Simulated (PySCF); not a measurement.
Isomers of C6H12OSi2, one GFN2-xTB conformer each. Single-point energies are computed at PBE0/pcSseg-1 (PySCF, gas phase, no added dispersion term), electronic only.

```
                       SMILES  GFN2-xTB relative energy (kJ/mol)
    CCC1=C([SiH2]C=O)C[SiH2]1                              499.4
    CCC1=C(CC=O)[SiH2][SiH2]1                              462.7
      CC#C/C=C\C[SiH2]O[SiH3]                              167.9
 CC1=C2[SiH2]O[SiH2][C@H]2CC1                                0.0
   CCC(=O)[Si@@H]1C=CC[SiH2]1                              439.2
    CC[Si@H]1C(=O)C=C1C[SiH3]                              453.6
O=C1CC(/C([SiH3])=C/[SiH3])C1                              396.3
      CCC1=C[SiH2][SiH2]C=CO1                              421.1
```

Conformers: `[CH3:1][CH2:2][C:3]1=[C:4]([SiH2:5][CH:6]=[O:7])[CH2:8][SiH2:9]1` with C1–C2–C3–C4 115°, C3–C4–Si5–C6 -16°, C4–Si5–C6–O7 118°; `[CH3:1][CH2:2][C:3]1=[C:4]([CH2:5][CH:6]=[O:7])[SiH2:8][SiH2:9]1` with C1–C2–C3–C4 -162°, C3–C4–C5–C6 84°, C4–C5–C6–O7 -102°; `[CH3:1][C:2]#[C:3]/[CH:4]=[CH:5]\[CH2:6][SiH2:7][O:8][SiH3:9]` with C4–C5–C6–Si7 97°, C5–C6–Si7–O8 -179°; `[CH3:1][C:2]1=[C:3]2[SiH2:4][O:5][SiH2:6][C@H:7]2[CH2:8][CH2:9]1` with C2–C3–Si4–O5 149°, C3–Si4–O5–Si6 2°, Si4–O5–Si6–C7 10°, O5–Si6–C7–C8 -138°; `[CH3:1][CH2:2][C:3](=[O:4])[Si@@H:5]1[CH:6]=[CH:7][CH2:8][SiH2:9]1` with C1–C2–C3–O4 -6°, C2–C3–Si5–C6 36°; `[CH3:1][CH2:2][Si@H:3]1[C:4](=[O:5])[CH:6]=[C:7]1[CH2:8][SiH3:9]` with C1–C2–Si3–C4 -159°, C6–C7–C8–Si9 -100°; `[O:1]=[C:2]1[CH2:3][CH:4](/[C:5]([SiH3:6])=[CH:7]/[SiH3:8])[CH2:9]1` with C3–C4–C5–Si6 47°, O1–C2–C3–C4 169°, C2–C3–C4–C5 131°, C3–C4–C9–C2 -8°, O1–C2–C9–C4 -169°; `[CH3:1][CH2:2][C:3]1=[CH:4][SiH2:5][SiH2:6][CH:7]=[CH:8][O:9]1` with C1–C2–C3–C4 -95°.

Problem. What does PBE0/pcSseg-1 give for the same structures?

Solution. 
```tsv
SMILES	PBE0/pcSseg-1 E (Eh)	PBE0/pcSseg-1 (kJ/mol)	GFN2-xTB (kJ/mol)	point group
CC1=C2[SiH2]O[SiH2][C@H]2CC1	-889.46637	0.0	0.0	C1
CC#C/C=C\C[SiH2]O[SiH3]	-889.38901	203.1	167.9	C1
CCC(=O)[Si@@H]1C=CC[SiH2]1	-889.38216	221.1	439.2	C1
CC[Si@H]1C(=O)C=C1C[SiH3]	-889.36056	277.8	453.6	C1
CCC1=C(CC=O)[SiH2][SiH2]1	-889.35309	297.4	462.7	C1
CCC1=C[SiH2][SiH2]C=CO1	-889.35291	297.9	421.1	C1
CCC1=C([SiH2]C=O)C[SiH2]1	-889.33475	345.6	499.4	C1
O=C1CC(/C([SiH3])=C/[SiH3])C1	-889.33259	351.3	396.3	C1
```

Both levels put the same isomer lowest; measured from each level's own lowest isomer, the values differ by up to 218.1 kJ/mol (CCC(=O)[Si@@H]1C=CC[SiH2]1: 439.2 against 221.1). As drawn, the lowest has an Si–O bond, which the highest lacks; the highest has a four-membered ring and a C=O bond, which the lowest lacks. Neighbours about 10 kJ/mol apart or less (CCC1=C(CC=O)[SiH2][SiH2]1 and CCC1=C[SiH2][SiH2]C=CO1; CCC1=C([SiH2]C=O)C[SiH2]1 and O=C1CC(/C([SiH3])=C/[SiH3])C1) can change places with a better method, another conformer or zero-point energy.

Problem. Which frontier levels, dipoles and rotational constants go with these structures?

Solution. 
```tsv
SMILES	HOMO (eV, PBE0/pcSseg-1)	LUMO (eV)	dipole (D)	A, B, C (MHz)
CC1=C2[SiH2]O[SiH2][C@H]2CC1	-6.74	-0.18	2.47	1826, 1071, 713.9
CC#C/C=C\C[SiH2]O[SiH3]	-6.38	-0.56	0.95	1578, 496.6, 405.3
CCC(=O)[Si@@H]1C=CC[SiH2]1	-6.58	-1.04	3.32	1925, 682.3, 651.8
CC[Si@H]1C(=O)C=C1C[SiH3]	-6.32	-1.40	4.27	1236, 839.8, 557.5
CCC1=C(CC=O)[SiH2][SiH2]1	-7.09	-1.12	2.05	1294, 1012, 629.4
CCC1=C[SiH2][SiH2]C=CO1	-6.76	-0.40	0.95	1963, 794.2, 630.3
CCC1=C([SiH2]C=O)C[SiH2]1	-6.82	-1.40	2.82	1628, 780.3, 561.6
O=C1CC(/C([SiH3])=C/[SiH3])C1	-7.30	-1.09	2.42	2042, 595.0, 487.7
```

Cost: 8 timed runs behind this (PBE0/pcSseg-1 NMR shielding; inputs of 21 atoms) took 70 s to 3.4 min of wall time each (median 94 s), on one thread of various Arm Neoverse and Intel Xeon processors. The hosts were shared with other jobs, which can slow a run.
